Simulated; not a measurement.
Reaction (formal exchange of groups at the Si–Ga bond): `O[SiH]([GaH2])CF` + `C=O` → `O=C[SiH](O)CF` + `[GaH3]`

Isolated molecules relaxed with PBE0-D4/def2-TZVP; ΔE leaves out vibrations. CCSD(T)/CBS adds triple-zeta CCSD(T) − MP2 to the extrapolated MP2 energy (def2 sets, frozen cores). This one scheme is used for every species. Functionals use def2-TZVPP. B3LYP here is the variant with VWN-RPA as its local correlation; programs differ in this. For Ga outer-core shells are correlated without core-valence functions, which leaves a few kJ/mol of doubt a bond. Scalar relativity is left out up to krypton. One conformer a species, not always the lowest.

(1) Is it downhill or uphill in electronic energy at CCSD(T)/CBS, and by how much? (Estimate.)

(2) What do these levels give: PBE0-D4, B3LYP-D4, SCS-MP2/def2-QZVPP, HF/CBS(def2), MP2/CBS(def2), CCSD/CBS(def2)? (Estimate.)

Largest T1 diagnostic among the species: 0.015.

Results:

(1) The calculation gave: Uphill: ΔE = +5.4 kcal/mol.

(2) The calculation gave: PBE0-D4 5.8, B3LYP-D4 4.9, SCS-MP2/def2-QZVPP 4.2, HF/CBS(def2) 1.3, MP2/CBS(def2) 5.1, CCSD/CBS(def2) 5.1 kcal/mol.

In def2-TZVPP, CCSD(T) changes the Hartree–Fock value by +3.5 kcal/mol (the triples alone add +0.3 kcal/mol) and MP2 changes it by +3.3 kcal/mol.

Wall times of runs on species here (4 to 11 atoms): PBE0-D4/def2-TZVPP single point (4 runs), 0.35 to 4.3 s each; CCSD(T)/def2-TZVPP single point (4 runs), 1 s to 5.5 min each. They ran on 2 to 4 threads of Arm Neoverse V2 (where recorded). Some hosts were shared with other jobs. The program was a development build.
